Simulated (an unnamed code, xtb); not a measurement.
One start relaxed at several levels (xtb for GFN2-xTB, else the unnamed code in def2-TZVP; correlated levels with the program's default frozen cores; the unnamed code runs restricted): C3H6O (intended: SMILES CCC=O), torsions set: C1-C2-C3-O4 = 0 deg, H5-C1-C2-C3 = -60 deg.

```xyz
10

C      0.7212    -0.8791     0.1755
C     -0.1770     0.0849    -0.5926
C     -0.7958     1.1011     0.3206
O     -0.5488     1.0759     1.5153
H      1.5411    -0.3236     0.6793
H      0.1239    -1.4081     0.9478
H      1.1571    -1.6329    -0.5147
H      0.4254     0.6076    -1.3663
H     -0.9821    -0.4903    -1.0984
H     -1.4648     1.8643    -0.0663
```
Charge 0, spin multiplicity 1.

MP2 started from a stationary point reached with PBE0-D3(BJ)/def2-TZVP. Bonds are judged by distance (1.2 times the sum of covalent radii, 1.32 for bridging hydrogen, 1.5 where pieces are held stiffly; atoms across a flat four-ring of two O, N, S or halogen bridges, and doubly bridged s-block atoms, are not joined).

```csv
level,first stationary point,lowering from it (kcal/mol),final structure,point group,C–C bonds (Å),C–O bonds (Å),C–H bonds (Å),lowest mode (cm⁻¹),"rough cost (core-s, shared machine)"
GFN2-xTB,minimum,0.0,same bonds,Cs,1.501 to 1.522,1.197,1.087 to 1.110,109,-
PBE0-D3(BJ),minimum,0.0,same bonds,Cs,1.498 to 1.513,1.200,1.091 to 1.113,141,300
MP2,minimum,0.0,same bonds,Cs,1.502 to 1.517,1.213,1.090 to 1.109,143,800 (from a pre-relaxed start)
```
